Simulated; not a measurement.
Species: Am+. Configuration: [Rn] 5f7 7s1.

Method: Dirac Kohn-Sham, Slater X-alpha with alpha = 0.918, spin-unpolarised, spherical densities, point nucleus; open shells are shared between the two j in proportion to 2j + 1; computed with a radial shooting solver on a logarithmic mesh with Libxc functionals.

Energy parts (eV):
total: -834792.71
kinetic: 1044234.88
electron-nucleus: -2171213.98
Hartree: 310395.17
exchange: -18208.77

Orbitals (lengths in bohr, moments of r in powers of bohr; r(90%) holds 90 % of the orbital's charge):
orbital  occ.  eigenvalue (eV)  r(90%)   <1/r>  small-component weight
1s1/2       2        -125678.8  0.0241   130.8                1.38e-01
2s1/2       2        -23828.70  0.0851   33.31                3.28e-02
2p1/2       2        -23019.88  0.0735   33.19                3.29e-02
2p3/2       4        -18489.96  0.0876   23.70                2.74e-02
3s1/2       2        -6100.276   0.207   12.08                1.13e-02
3p1/2       2        -5729.449   0.198   11.97                1.13e-02
3p3/2       4        -4674.239   0.225   9.447                9.66e-03
3d3/2       4        -4091.735   0.201   9.356                9.56e-03
3d5/2       6        -3881.029   0.208   8.866                9.17e-03
4s1/2       2        -1596.168   0.433   5.186                4.17e-03
4p1/2       2        -1426.486   0.435   5.072                4.07e-03
4p3/2       4        -1145.576   0.487   4.206                3.45e-03
4d3/2       4        -876.7494   0.491   4.034                3.24e-03
4d5/2       6        -825.4142   0.506   3.861                3.09e-03
4f5/2       6        -470.3786   0.506   3.613                2.76e-03
4f7/2       8        -456.5036   0.514   3.548                2.70e-03
5s1/2       2        -366.3571   0.878   2.332                1.40e-03
5p1/2       2        -298.3707   0.916   2.219                1.30e-03
5p3/2       4        -228.6224    1.03   1.891                1.07e-03
5d3/2       4        -128.9945    1.16   1.672                8.70e-04
5d5/2       6        -118.5389    1.20   1.605                8.20e-04
5f5/2       3         -12.7990    2.01   1.076                3.99e-04
5f7/2       4         -11.5068    2.09   1.044                3.79e-04
6s1/2       2         -60.0792    1.95  0.9778                3.39e-04
6p1/2       2         -40.1252    2.21  0.8658                2.71e-04
6p3/2       4         -28.9492    2.58  0.7248                1.99e-04
7s1/2       1          -9.7715    5.13  0.3531                4.89e-05

The highest occupied level is 7s1/2 at -9.771 eV. For comparison, the ionisation energy in NIST's Atomic Spectra Database is 11.7 eV (semi-empirical). In exact Kohn-Sham theory the highest level is minus the ionisation energy, but local and semilocal functionals leave it too shallow, through self-interaction and a potential that decays too fast; potentials with the right tail come closer.

Beside tabulated values, note that spin-unpolarised runs miss the spin-polarisation part of the exchange energy of open shells.

Run time: the calculation behind this took 0.24 s (wall time) on one thread (processor not recorded).
